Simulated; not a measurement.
The numbers below are computed, except where a source is named.
Species: Ts. Configuration: [Rn] 5f14 6d10 7s2 7p4.5 7d0.5 (fractional occupations, a model configuration). Level of theory: scalar-relativistic Kohn-Sham, AM05, spin-unpolarised, spherical densities, point nucleus (a radial shooting solver on a logarithmic mesh with Libxc functionals).

Normalised radial functions P(r) = r R(r), r in bohr:

```
   r/bohr * 6d, o 7p (the largest magnitude, 0.842, reaches the edge; | marks zero, & curves that meet)
0.0004298                             &
0.0007464                             &
 0.001286                             &
 0.002233                             &
 0.003848                             *o
 0.006683                             *o
  0.01161                             |*o
     0.02                             | *o
  0.03473                             |o    *
  0.06031                          o  |        *
   0.1039                           o | *
   0.1805                 *           |    o
   0.3109                         o   |    *
     0.54                            o|           *
   0.9378  *                          |         o
    1.616    *          o             |
    2.806        o               *    |
    4.873                      o      *
    8.396                            o*
    14.58                             &
    25.12                             &
    43.63                             &
```

6d: eigenvalue -33.816 eV, 3 radial nodes at r = 0.112, 0.281, 0.645 bohr, <r> = 1.35 bohr, 90 % of the charge inside 1.97 bohr. 7p: eigenvalue -8.391 eV, 5 radial nodes at r = 0.0425, 0.120, 0.266, 0.549, 1.22 bohr, <r> = 2.76 bohr, 90 % of the charge inside 4.06 bohr.

Run time: the calculation behind this took 0.66 s of wall time on one thread (processor not recorded).
